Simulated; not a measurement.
Results of a calculation; reference values are marked as such.
The palladium ion Pd2+, 44 electrons, occupied as [Kr] 4d8.

Level of theory: Dirac Kohn-Sham, PBEsol, spin-unpolarised, spherical densities, finite nucleus; open shells fill j = l - 1/2 first; Fermi nuclear charge, rms radius 4.5318 fm (a radial shooting solver on a logarithmic mesh with Libxc functionals).

Energy parts (Ry):
| part | energy |
|---|---|
| total | -10086.59704 |
| kinetic | 10534.48687 |
| electron-nucleus | -24375.48455 |
| Hartree | 4036.29118 |
| exchange-correlation | -281.89055 |

Orbitals (lengths in bohr, moments of r in powers of bohr; <r^-3> diverges for s and p1/2; r(90%) holds 90 % of the orbital's charge):
orbital  occ.  eigenvalue (Ry)     <r^2>  r(90%)  <r^-3>      <r^4>  small-component weight
1s1/2       2        -1775.954  0.001372  0.0572       -  4.890e-06                2.83e-02
2s1/2       2        -260.8421   0.02252   0.214       -  0.0008749                5.91e-03
2p1/2       2        -242.1265   0.01686   0.192       -  0.0005717                5.92e-03
2p3/2       4        -230.4214   0.01819   0.199    3250  0.0006550                5.69e-03
3s1/2       2        -48.53722    0.1648   0.559       -    0.04174                1.65e-03
3p1/2       2        -41.14971    0.1605   0.560       -    0.04165                1.59e-03
3p3/2       4        -39.10918    0.1698   0.576   575.6    0.04647                1.53e-03
3d3/2       4        -26.01530    0.1511   0.564   87.70    0.04308                1.41e-03
3d5/2       6        -25.60825    0.1539   0.569   82.78    0.04461                1.40e-03
4s1/2       2         -8.10430     1.007    1.37       -      1.526                4.12e-04
4p1/2       2         -5.81083     1.175    1.50       -      2.175                3.57e-04
4p3/2       4         -5.47809     1.247    1.54   93.82      2.453                3.39e-04
4d3/2       4         -2.02818     2.226    2.15   8.605      9.389                2.06e-04
4d5/2       4         -1.98938     2.280    2.18   8.032      9.862                2.02e-04
5s1/2       0         -1.48107     7.530    3.76       -      85.20                6.23e-05
5p1/2       0         -1.04418     10.75    4.52       -      176.6                4.39e-05
5p3/2       0         -1.01298     11.31    4.63   8.858      194.7                4.21e-05

The highest occupied level is 4d5/2 at -27.067 eV. For comparison, the ionisation energy in NIST's Atomic Spectra Database is 32.930 eV (semi-empirical). In exact Kohn-Sham theory the highest level is minus the ionisation energy, but local and semilocal functionals leave it too shallow, through self-interaction and a potential that decays too fast; potentials with the right tail come closer.

Beside tabulated values, note that spin-unpolarised runs miss the spin-polarisation part of the exchange energy of open shells.

The calculation behind this took 0.12 s on one thread (processor not recorded).
